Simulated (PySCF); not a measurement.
H₅NO₃Sn (SMILES [NH2][Sn]([OH])([OH])[OH]), singlet, geometry from GFN2-xTB (such geometries of metal compounds can be far from the true shape) (all electrons, no relativity).

Here is a job for PySCF.
```python
from pyscf import gto, scf, mcscf
import numpy

mol = gto.M(
    atom='''
N     1.716961   -0.768578   -0.683285
Sn    0.019268    0.001225   -0.005985
O     0.197310    1.671415    0.911194
O    -1.165256    0.203911   -1.499669
O    -0.824673   -1.123247    1.297053
H     1.681602   -0.864121   -1.693291
H     2.500585   -0.155819   -0.481520
H    -0.061701    1.630772    1.832740
H    -1.934932    0.747731   -1.330293
H    -0.826732   -2.056395    1.086009
''',
    basis='sto-3g',
    charge=0,
    spin=0,
    verbose=3,
)

mf = scf.RHF(mol)
mf.kernel()
mc = mcscf.CASSCF(mf, 4, 4)
mc.fix_spin_(ss=0.0)
mc = mc.state_average_([0.5, 0.5])
mc.kernel()
```

Task: What SCF-reference HOMO-LUMO gap does PySCF with SA2-CASSCF(4,4)/STO-3G give?

Result: 17.70 eV

Task: Estimate the SCF-reference Mulliken (on the basis functions themselves) charges in atom order that SA2-CASSCF(4,4)/STO-3G returns for this input.

Result: N1 -0.62, Sn2 1.47, O3 -0.52, O4 -0.52, O5 -0.53, H6 0.14, H7 0.13, H8 0.15, H9 0.15, H10 0.15

Task: What is the computed nuclear repulsion energy (SA2-CASSCF(4,4)/STO-3G)?

Result: 577.9639 Eh

Task: Estimate the SCF-reference HOMO energy that SA2-CASSCF(4,4)/STO-3G returns for this input.

Result: -8.32 eV

Task: Give the SCF-reference dipole moment at the level SA2-CASSCF(4,4)/STO-3G.

Result: 0.32 D
